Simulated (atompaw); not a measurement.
# Pseudopotential generation for Pd (Z = 46): PAW (atompaw), PBE, scalar-relativistic.

```json
{
  "Element": "Pd",
  "Generator": "atompaw 4.2.0.5",
  "Type": "PAW",
  "Functional": "PBE",
  "Relativity": "scalar-relativistic",
  "Frozen core": "[Ar] 3d10",
  "Valence charge": "18",
  "Reference configuration": "4s2 4p6 4d10 5s0 5p0",
  "Partial waves": "4s (bound): rc 1.55 bohr; 5s (bound, empty): rc 2.00 bohr; 4p (bound): rc 1.60 bohr; 5p (bound, empty): rc 2.00 bohr; 4d (bound): rc 2.00 bohr; 4d channel at 2.8 Ry: rc 2.00 bohr",
  "Local potential": "bessel scheme, radius 1.95 bohr",
  "Core correction": "smooth core density matched at 1.70 bohr",
  "Augmentation charge": "besselshape compensation charge, radius 1.00 bohr; PAW radius 2.00 bohr; waves and projectors: custom rrkj gramschmidtortho"
}
```

Results:

- Cutoffs needed: 40 Ry and 60 Ry (the cutoffs (Ry, on a coarse ladder) from which the occupation-weighted sum of valence levels, in a spherical-Bessel basis at the reference potential, stays within 10 and 1 mRy of its value at 400 Ry)
- Ghost test: no extra level below or beside the all-electron valence levels (s, p, d, f tested) (spherical-Bessel basis up to 400 Ry, 20 bohr box)
- Lowest eigenvalue of the overlap operator: 0.07 (p channel)
- Overlap eigenvalues printed by atompaw (projector basis): 0.0882, 0.117, 0.167, 3.01, 6.88, 25
- Share of each valence orbital outside the PAW sphere: 4s 1 %, 5s 88 %, 4p 2 %, 5p 98 %, 4d 23 %

Generation and tests took about 40 s on one core of a shared server CPU.
